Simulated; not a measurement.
`C=[C]([GaH2])[GaH][F]` + `BF` → `F[BH][GaH][F]` + `C=[CH][GaH2]` at 298.15 K and 1 bar (formal exchange of groups at a Ga–C bond).

Isolated molecules relaxed with PBE0-D4/def2-TZVP; ΔE leaves out vibrations. CCSD(T)/CBS adds triple-zeta CCSD(T) − MP2 to the extrapolated MP2 energy (def2 sets, frozen cores). This one scheme is used for every species. For Ga outer-core shells are correlated without core-valence functions, which leaves a few kJ/mol of doubt a bond. Scalar relativity is left out up to krypton. Each species was taken in one conformer, which may not be the lowest.

| species | CCSD(T)/CBS energy (Eh) | H − E (kJ/mol) | S (J/(mol·K)) |
| --- | --- | --- | --- |
| `C=[C]([GaH2])[GaH][F]` | -4026.78419 | 166.3 | 388.9 |
| `BF` | -125.82039 | 69.3 | 222.5 |
| `F[BH][GaH][F]` | -2149.58538 | 79.6 | 330.0 |
| `C=[CH][GaH2]` | -2003.00582 | 159.8 | 297.4 |

H − E and S are ideal-gas, rigid-rotor, harmonic terms from PBE0-D4/def2-TZVP, for one conformer and one mirror image of each species. 1 Eh = 2625.50 kJ/mol, R = 8.31446 J/(mol·K).

By hand: ΔE, ΔH, ΔS and ΔG.

ΔE = (-2149.58538) + (-2003.00582) − (-4026.78419) − (-125.82039) = 0.01338 Eh = 35.1 kJ/mol. Δ(H − E) = 79.6 + 159.8 − 166.3 − 69.3 = 3.8, so ΔH = 38.9 kJ/mol. ΔS = 330.0 + 297.4 − 388.9 − 222.5 = 16.0 J/(mol·K). ΔG = 38.9 − 298.15 × (16.0)/1000 = 34.1 kJ/mol.

By hand: the equilibrium constant, and the temperature at which ΔG would vanish if ΔH and ΔS stayed fixed.

log₁₀ K = −ΔG/(RT ln 10) = -6.0. ΔG = 0 at ΔH/ΔS = 2431 K, though so small a ΔS makes that figure unsure.

ΔH outweighs TΔS. A doubt of 5 kJ/mol in ΔE shifts log₁₀ K by 0.9 here. Other conformers and mirror images would add mixing entropy, several J/(mol·K) or more a flexible species. Modes under 60 cm⁻¹, often nearly free rotors, make the harmonic entropy too high. These are equilibria of isolated gas molecules and say nothing of rates. Largest T1 diagnostic: 0.015 (customary marks: 0.02 for closed shells, 0.045 for open ones).

Wall-clock times of runs on species here (4 to 10 atoms): PBE0-D4/def2-TZVP relaxation (4 runs), 1.9 to 43 s each on 2 to 4 threads, plus one NVIDIA H100 GPU for one of the runs; PBE0-D4/def2-TZVP vibrational analysis (4 runs), 2.1 to 85 s each on 2 to 4 threads, plus one NVIDIA H100 GPU for one of the runs. They ran on various AMD EPYC and Arm Neoverse processors (where recorded). Some hosts and some GPUs were shared, and the program was a development build.
